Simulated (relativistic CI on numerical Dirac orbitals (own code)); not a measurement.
Line list: Electric-dipole lines, Hs34+

Computed by Dirac-Coulomb-Breit CI, KLI orbitals optimised for each configuration, model QED, unscaled Slater integrals (own radial code, finite nucleus).

Configurations in the expansion (outside the closed core [Kr] 4d10 4f14): 5s²5p⁶5d⁶, 5s²5p⁶5d⁵5f, 5s²5p⁵5d⁷, 5s²5p⁶5d⁵5g, 5s²5p⁶5d⁵6s, 5s²5p⁵5d⁶5f, 5s5p⁶5d⁷, 5s²5p⁶5d⁴5f6s, 5s²5p⁶5d⁵6p, 5s²5p⁵5d⁶5g, 5s5p⁶5d⁶5f, 5s²5p⁶5d⁴6s6p, 5s²5p⁶5d⁵7s, 5s5p⁶5d⁶6s, 5p⁶5d⁷6p, 5s²5p⁶5d⁴6s², 5s²5p⁶5d³5f6s², 5s²5p⁶5d³5g6s², 5s²5p⁵5d⁴5f6s², 5p⁶5d⁸, 5p⁵5d⁹, 5p⁵5d⁸5f. Double excitations out of closed p, d and f shells are left out; levels of such configurations are missing from the list, as are those of other unlisted configurations, and high levels can miss mixing partners. These lack a partner that the ground configuration has and come out too high: 5s²5p⁵5d⁶5g.

| λ vac (Å) | Lower | Upper | A (s⁻¹) | gf | Branching (%) |
| --- | --- | --- | --- | --- | --- |
| 49.241 | 5s²5p⁶5d⁶ ⁵D3 [4] | 5s²5p⁶5d⁵5f ³F°3 [397] | 2.14e+12 | 5.43e+00 | 40.5 |
| 49.273 | 5s²5p⁶5d⁶ ⁵D3 [4] | 5s²5p⁶5d⁵5f ⁵D°2 [396] | 5.60e+12 | 1.02e+01 | 81.2 |
| 49.307 | 5s²5p⁶5d⁶ ³F4 [1] | 5s²5p⁶5d⁵5f ³F°4 [223] | 6.99e+12 | 2.29e+01 | 99.8 |
| 49.316 | 5s²5p⁶5d⁶ ³P2 [2] | 5s²5p⁶5d⁵5f ³D°3 [239] | 6.89e+12 | 1.76e+01 | 94.7 |
| 49.343 | 5s²5p⁶5d⁶ ³F4 [1] | 5s²5p⁶5d⁵5f ³G°5 [221] | 6.44e+12 | 2.58e+01 | 100.0 |
| 49.363 | 5s²5p⁶5d⁶ ³P2 [2] | 5s²5p⁶5d⁵5f ³P°1 [237] | 7.01e+12 | 7.69e+00 | 98.7 |
| 49.416 | 5s²5p⁶5d⁶ ⁵D3 [4] | 5s²5p⁶5d⁵5f ³G°4 [392] | 2.32e+12 | 7.64e+00 | 41.1 |
| 49.460 | 5s²5p⁶5d⁶ ³P2 [2] | 5s²5p⁶5d⁵5f ³P°2 [235] | 6.50e+12 | 1.19e+01 | 99.9 |
| 49.478 | 5s²5p⁶5d⁶ ⁵D4 [5] | 5s²5p⁶5d⁵5f ³G°4 [392] | 2.39e+12 | 7.88e+00 | 42.2 |
| 49.490 | 5s²5p⁶5d⁶ ⁵D3 [4] | 5s²5p⁶5d⁵5f ⁵D°3 [390] | 1.53e+12 | 3.93e+00 | 24.7 |
| 49.502 | 5s²5p⁶5d⁶ ³F4 [1] | 5s²5p⁶5d⁵5f ³D°3 [216] | 6.37e+12 | 1.64e+01 | 97.0 |
| 49.552 | 5s²5p⁶5d⁶ ⁵D4 [5] | 5s²5p⁶5d⁵5f ⁵D°3 [390] | 3.98e+12 | 1.03e+01 | 64.2 |
| 49.613 | 5s²5p⁶5d⁶ ³P0 [3] | 5s²5p⁶5d⁵5f ¹P°1 [273] | 3.94e+12 | 4.37e+00 | 83.4 |
| 49.809 | 5s²5p⁶5d⁶ ⁵D4 [5] | 5s²5p⁶5d⁵5f ³G°5 [384] | 4.12e+12 | 1.69e+01 | 67.8 |
| 49.949 | 5s²5p⁶5d⁶ ⁵D3 [4] | 5s²5p⁶5d⁵5f ³G°4 [379] | 9.12e+11 | 3.07e+00 | 34.3 |
| 50.063 | 5s²5p⁶5d⁶ ³G5 [7] | 5s²5p⁶5d⁵5f ³H°6 [391] | 1.62e+12 | 7.90e+00 | 26.2 |
| 50.090 | 5s²5p⁶5d⁶ ³H6 [8] | 5s²5p⁶5d⁵5f ³H°6 [391] | 4.55e+12 | 2.23e+01 | 73.7 |
| 50.194 | 5s²5p⁶5d⁶ ⁵D3 [4] | 5s²5p⁶5d⁵5f ⁵P°3 [375] | 1.89e+12 | 4.99e+00 | 41.6 |
| 50.372 | 5s²5p⁶5d⁶ ³H6 [8] | 5s²5p⁶5d⁵5f ³G°5 [384] | 1.57e+12 | 6.55e+00 | 25.8 |
| 50.552 | 5s²5p⁶5d⁶ ³G5 [7] | 5s²5p⁶5d⁵5f ³G°4 [379] | 1.18e+12 | 4.07e+00 | 44.4 |

Terms are leading LS components. Brackets give the number of a level in order of energy, since labels repeat. The list gives strong lines, with weight on those to low levels, without lines whose two gauges differ by over a factor of 2.5, among the lowest 400 of 10701 levels, so that lines to higher ones, which can be the strongest, are missing. Levels whose partners in the same complex of configurations lie outside the list can be far off, and so can their lines. Rates are taken at the computed energies, electric ones in the length gauge.

At this charge energies of transitions that change n are usually good to better than 1 %, and those within a shell (Δn = 0) to a few per cent. Terms inside the open d or f shell come out 10 to 20 % too wide with unscaled integrals.

LS names give the leading component of a level, which can be under half, so a name can repeat, a term be missing and a line seem to break the LS rules.

Cost: the run behind this took 21 s of wall time on one thread of Intel Xeon 6975P-C (Granite Rapids). The host was shared, so the time is rough.
